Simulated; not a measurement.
All-electron atom: the plutonium ion Pu22+ in [Xe] 4f14 5d4 (the NIST ground configuration). Calculated with a radial shooting solver on a logarithmic mesh with Libxc functionals: Dirac Kohn-Sham, BLYP, spin-unpolarised, spherical densities, finite nucleus; open shells fill j = l - 1/2 first; Fermi nuclear charge, rms radius 5.8948 fm.

Unscreened Slater integrals over Kohn-Sham orbitals (eV). Large and small components are both included. Empty in this configuration: 5d5/2.

| integral | value |
|---|---|
| F0(5d3/2,5d3/2) | 33.019 |
| F2(5d3/2,5d3/2) | 17.574 |
| F0(5d3/2,5p3/2) | 33.961 |
| F2(5d3/2,5p3/2) | 18.120 |
| G1(5d3/2,5p3/2) | 22.992 |
| G3(5d3/2,5p3/2) | 14.690 |
| F0(5d3/2,5p1/2) | 35.322 |
| G1(5d3/2,5p1/2) | 22.144 |
| F0(5d3/2,5s1/2) | 35.680 |
| G2(5d3/2,5s1/2) | 16.908 |
| F0(5d3/2,5d5/2) | 32.628 |
| F2(5d3/2,5d5/2) | 17.358 |
| G2(5d3/2,5d5/2) | 17.297 |
| G4(5d3/2,5d5/2) | 11.958 |
| F0(5p3/2,5p3/2) | 35.022 |
| F2(5p3/2,5p3/2) | 18.910 |
| F0(5p3/2,5p1/2) | 36.561 |
| G2(5p3/2,5p1/2) | 18.581 |
| F0(5p3/2,5s1/2) | 36.968 |
| G1(5p3/2,5s1/2) | 23.751 |
| F0(5p3/2,5d5/2) | 33.526 |
| F2(5p3/2,5d5/2) | 17.821 |
| G1(5p3/2,5d5/2) | 22.513 |
| G3(5p3/2,5d5/2) | 14.364 |
| F0(5p1/2,5p1/2) | 38.464 |
| F0(5p1/2,5s1/2) | 38.961 |
| G1(5p1/2,5s1/2) | 26.956 |
| F0(5p1/2,5d5/2) | 34.806 |
| G3(5p1/2,5d5/2) | 13.400 |
| F0(5s1/2,5s1/2) | 39.487 |
| F0(5s1/2,5d5/2) | 35.144 |
| G2(5s1/2,5d5/2) | 15.961 |
| F0(5d5/2,5d5/2) | 32.257 |
| F2(5d5/2,5d5/2) | 17.184 |
| F4(5d5/2,5d5/2) | 11.878 |

The run behind this took 0.15 s on one thread (processor not recorded).
